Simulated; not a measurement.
Reaction (redistribution): `CCOB(F)Cl` + `FC[SiH2]Br` → `CCOB(F)F` + `ClC[SiH2]Br`

Isolated molecules relaxed with PBE0-D4/def2-TZVP; ΔE leaves out vibrations. CCSD(T)/CBS is the MP2 limit (def2-TZVPP, def2-QZVPP) plus CCSD(T) − MP2 in def2-TZVPP, frozen cores. Functionals use def2-TZVPP. B3LYP here is the variant with VWN-RPA as its local correlation; programs differ in this. For Br outer-core shells are correlated without core-valence functions, which leaves a few kJ/mol of doubt a bond. Scalar relativity is left out up to krypton. One conformer a species, not always the lowest.

`CCOB(F)Cl`:

Z-matrix (Å, degrees):
```
C
C 1 1.508
H 1 1.092 2 110.9
H 1 1.092 2 109.9 3 -119.5
H 1 1.091 2 110.7 3 120.7
O 2 1.425 1 110.8 3 -64.1
H 2 1.091 1 111.0 3 178.7
H 2 1.093 1 111.1 3 58.1
B 6 1.333 2 125.0 1 91.7
F 9 1.320 6 118.6 2 -178.6
Cl 9 1.767 6 123.8 2 1.6
```

`FC[SiH2]Br`:

```xyz
8

F     0.292   -0.891    1.774
C    -0.463   -0.141    0.879
Si    0.504    0.059   -0.731
Br   -0.774    1.263   -2.093
H    -0.680    0.831    1.332
H    -1.414   -0.656    0.706
H     0.762   -1.255   -1.363
H     1.771    0.790   -0.503
```

`CCOB(F)F`:

Z-matrix (Å, degrees):
```
C
C 1 1.509
H 1 1.091 2 110.7
H 1 1.092 2 111.0 3 -120.6
H 1 1.092 2 110.0 3 119.8
O 2 1.426 1 110.9 3 56.6
H 2 1.093 1 110.9 3 179.0
H 2 1.092 1 110.9 3 -60.8
B 6 1.338 2 121.9 1 93.1
F 9 1.329 6 122.9 2 1.4
F 9 1.321 6 119.5 2 -178.7
```

`ClC[SiH2]Br`:

Z-matrix (Å, degrees):
```
C
Si 1 1.876
Cl 1 1.780 2 110.8
H 1 1.092 2 110.1 3 119.3
H 1 1.090 2 111.5 3 -120.4
Br 2 2.214 1 109.7 3 65.6
H 2 1.484 1 109.0 3 -176.3
H 2 1.479 1 110.2 3 -54.1
```

```tsv
level	ΔE (kcal/mol)	difference from CCSD(T)/CBS
PBE-D4	-19.8	3.3
r2SCAN-D4	-21.2	1.9
PBE0-D4	-21.3	1.8
B3LYP-D4	-21.3	1.8
ωB97X-V	-20.9	2.2
ωB97M-V	-21.6	1.5
B2PLYP	-22.1	1.0
PBE	-19.6	3.5
r2SCAN	-21.1	2.0
PBE0	-21.1	2.0
B3LYP	-21.0	2.1
HF/def2-TZVPP	-23.6	-0.5
MP2/def2-TZVPP	-23.7	-0.6
SCS-MP2/def2-TZVPP	-23.2	-0.1
CCSD/def2-TZVPP	-23.1	0.0
CCSD(T)/def2-TZVPP	-22.8	0.3
HF/def2-QZVPP	-23.7	-0.6
MP2/def2-QZVPP	-24.0	-0.9
SCS-MP2/def2-QZVPP	-23.5	-0.4
HF/CBS(def2)	-23.7	-0.6
MP2/CBS(def2)	-24.0	-0.9
CCSD/CBS(def2)	-23.4	-0.3
CCSD(T)/CBS	-23.1	0
```

Largest T1 diagnostic among the species: 0.012.

From PBE to PBE0 (25 % exact exchange), in def2-TZVPP and without D4, ΔE moves by −1.5 kcal/mol.

CCSD(T)/CBS has its own doubt, a few kJ/mol and more with outer-core shells, so smaller differences from it don't rank the levels.

Wall times of runs on species here (8 to 11 atoms): PBE-D4/def2-TZVPP single point (4 runs), 1.8 to 4 s each; r2SCAN-D4/def2-TZVPP single point (4 runs), 4 to 7.5 s each; wB97X-V/def2-TZVPP single point (4 runs), 6 to 13 s each; wB97M-V/def2-TZVPP single point (4 runs), 9 to 17 s each; PBE0-D4/def2-TZVP relaxation (4 runs), 19 to 57 s each; PBE0-D4/def2-TZVP vibrational analysis (3 runs), 93 s to 4.2 min each. They ran on 4 threads of various AMD EPYC and Arm Neoverse processors. The hosts were shared, so the times are rough. The program was a development build.
